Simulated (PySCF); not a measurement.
## In(CNMe)Cl3, C2H3Cl3InN: shieldings with and without spin–orbit coupling

Bonds: In1-C2 2.349 Å, In1-Cl8 2.347 Å, In1-Cl9 2.344 Å, In1-Cl10 2.346 Å, C2-N3 1.157 Å, N3-C4 1.408 Å. C4 carries H5, H6, H7.

Level of theory for the GIAO shieldings: PBE0/pcSseg-1 (x2c-TZVPall-2c with s functions decontracted on In), isolated molecule, Gaussian nuclear model, structure from PBE0-D3(BJ)/def2-SVP (PySCF integrals, density fitting).

Equivalent atoms are averaged.

Isotropic shieldings, SFX2C-1e:
| atoms | σ (ppm) |
| --- | --- |
| In1 | 3105 |
| N3 | 85.7 |
| C2 | 39.3 |
| C4 | 157.8 |
| H5/H6/H7 | 27.85 |

Question: What does spin–orbit coupling add to each value?

Answer: 
```
   atoms  place against the nearest atom past Zn  spin change  σ, full (ppm)
     In1                                  itself         +886           3991
      N3                            2 bonds away         +0.6           86.3
      C2                                  bonded         -2.0           37.2
      C4                            3 bonds away         +0.5          158.3
H5/H6/H7                            4 bonds away        +0.01          27.86
```

Spin change: spin–orbit X2C less spin-free X2C; at a heavy nucleus it also holds the spin-dependent field terms, which shield all compounds of the element alike (a few ppm at F already). Among H and C the largest spin change is at C2 (bonded): deshielded by 2.0 ppm, so its chemical shift rises against a spin-free estimate.

Question: How much does spin–orbit coupling lower the total energy, and what happens to the HOMO–LUMO gap?

Answer: With screened-nuclear spin–orbit coupling the energy falls by 19.7 eV, nearly all of it in the cores of the heavy atoms; the gap goes from 6.83 to 6.81 eV.

Time and hardware: of two timed runs behind this (inputs of 10 atoms), the shorter took 57 s of wall time and the longer 2.8 min, on one thread of AMD EPYC 9R14. The hosts were shared with other jobs, which can slow a run.
